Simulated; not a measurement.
Species: Po+. Configuration: [Xe] 4f14 5d10 6s1.75 6p3.25 (fractional occupations, a model configuration). Method: Dirac Kohn-Sham, PW91, spin-unpolarised, spherical densities, finite nucleus; open shells fill j = l - 1/2 first; Fermi nuclear charge, rms radius 5.5628 fm; computed with a radial shooting solver on a logarithmic mesh with Libxc functionals.

Normalised radial functions P(r) = r R(r) (large component), r in bohr:

```
   r/bohr * 6p3/2, o 7s1/2 (the largest magnitude, 0.693, reaches the edge; | marks zero, & curves that meet)
0.0005966                             &
0.0009719                             *o
 0.001583                             *o
 0.002559                             *o
 0.004168                             *o
  0.00679                             |&
  0.01106                             |&
  0.01802                             o  *
  0.02912                            o|   *
  0.04744                           o |  *
  0.07728                            *o
   0.1259                       *     |  o
   0.2051                            o|*
   0.3341                          o  |       *
     0.54                       *     |    o
   0.8796                  *          | o
    1.433                   o         |            *
    2.334                            o|                          *
    3.803                             |               *o
    6.146                             |  *             o
    10.01                             *   o
    16.31                             &
```

6p3/2: eigenvalue -12.109 eV, 4 radial nodes at r = 0.0697, 0.198, 0.466, 1.14 bohr, <r> = 2.73 bohr, 90 % of the charge inside 4.03 bohr. 7s1/2 (empty): eigenvalue -5.213 eV, 6 radial nodes at r = 0.0180, 0.0728, 0.187, 0.418, 0.937, 2.42 bohr, <r> = 5.23 bohr, 90 % of the charge inside 7.40 bohr.

Run time: the run behind this took 0.24 s on one thread (processor not recorded).
